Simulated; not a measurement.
Results of a calculation; reference values are marked as such.
Species: the gadolinium ion Gd2+. Configuration: [Xe] 4f7 5d1 (the NIST ground configuration). Level of theory: scalar-relativistic Kohn-Sham, exchange-only LDA, spin-polarised, spherical densities, finite nucleus; open shells are filled with parallel spins first (spin-orbit coupling, left out, can overturn this in heavy ions); Fermi nuclear charge, rms radius 5.1569 fm (a radial shooting solver on a logarithmic mesh with Libxc functionals).

X-ray form factor f0, the Fourier transform of the density (f0(0) = 62):

sin(theta)/lambda (1/angstrom)  f0 (electrons)
0.05                                    61.231
0.1                                     59.116
0.15                                    56.107
0.2                                     52.680
0.25                                    49.201
0.3                                     45.892
0.4                                     40.119
0.5                                     35.425
0.6                                     31.517
0.8                                     25.336
1                                       20.970
1.25                                    17.487
1.5                                     15.202
2                                       11.577

The calculation behind this took 0.31 s (wall time) on one thread (processor not recorded).
